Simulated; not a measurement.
Reactions of CH5ClFNSn, SMILES `C[NH][SnH]([F])[Cl]`.

Isolated molecules relaxed with PBE0-D4/def2-TZVP; ΔE leaves out vibrations. CCSD(T)/CBS adds triple-zeta CCSD(T) − MP2 to the extrapolated MP2 energy (def2 sets, frozen cores). This one scheme is used for every species. DFT in def2-TZVPP. Elements past krypton have def2 core potentials. For Sn outer-core shells are correlated without core-valence functions, which leaves a few kJ/mol of doubt a bond. Each species was taken in one conformer, which may not be the lowest.

```csv
reaction,ωB97M-V (kJ/mol),B2PLYP (kJ/mol),CCSD(T)/CBS(def2) (kJ/mol)
`C[NH][SnH]([F])[Cl]` + H₂ → `C[NH][SnH2][F]` + HCl,73,72,78
`C[NH][SnH]([F])[Cl]` + NH₃ → `[NH2][SnH]([F])[Cl]` + CH₃NH₂,-1,-2,3
`C[NH][SnH]([F])[Cl]` + CH₃SH → `C[S][SnH]([F])[Cl]` + CH₃NH₂,-61,-59,-59
`C[NH][SnH]([F])[Cl]` + `O=CCO` → `COCC=O` + `[NH2][SnH]([F])[Cl]`,11,11,15
`C[NH][SnH]([F])[Cl]` + `NC(=O)[SiH2]Cl` → `CNC(=O)[SiH2]Cl` + `[NH2][SnH]([F])[Cl]`,-23,-24,-23
```

Largest T1 diagnostic: 0.015, for `NC(=O)[SiH2]Cl`.

Wall-clock times of runs on species here: PBE0-D4/def2-TZVP vibrational analysis (11 runs), 0.15 s to 2.5 min each. They ran on 2 to 4 threads of various AMD EPYC, Arm Neoverse and Intel Xeon processors (where recorded). Some shared hosts; development build.
